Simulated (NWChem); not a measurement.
System: AlNH3Cl2F; SMILES of its parts N.[Al]([F])([Cl])[Cl]

Here is an NWChem input.

```
start job
memory heap 200 mb stack 900 mb global 1100 mb
geometry units angstroms noautosym
  Al     0.214685     0.227415     0.000742
  F      1.355092     1.449221     0.006234
  Cl    -0.834447    -0.068350    -1.812093
  Cl    -0.841402    -0.073485     1.808579
  N      1.444938    -1.362989    -0.000826
  H      0.925011    -2.242899     0.300000
  H      1.841333    -1.521789    -0.977615
  H      2.254924    -1.203444     0.673748
end
basis spherical
  * library def2-svp
end
dft
  xc pbe0
  grid fine
  iterations 150
end
driver
  maxiter 120
  tight
end
task dft optimize
task dft freq
```

The level has its own optimisation; frequencies are unscaled.

### Question
Give the results of this calculation. (PBE0/def2-SVP.) Quantities: r Al–F (Å); r Al–Cl (Å); r Al–N (Å); r H–N (Å); highest harmonic frequency (cm⁻¹); lowest (cm⁻¹); zero-point energy (kcal/mol); dipole (D).

### Answer
| Quantity | Result |
|---|---|
| r Al–F (Å) | 1.673 |
| r Al–Cl (Å) | 2.117 |
| r Al–N (Å) | 2.010 |
| r H–N (Å) | 1.022 |
| highest harmonic frequency (cm⁻¹) | 3614 |
| lowest (cm⁻¹) | 113 |
| zero-point energy (kcal/mol) | 28.3 |
| dipole (D) | 6.48 |
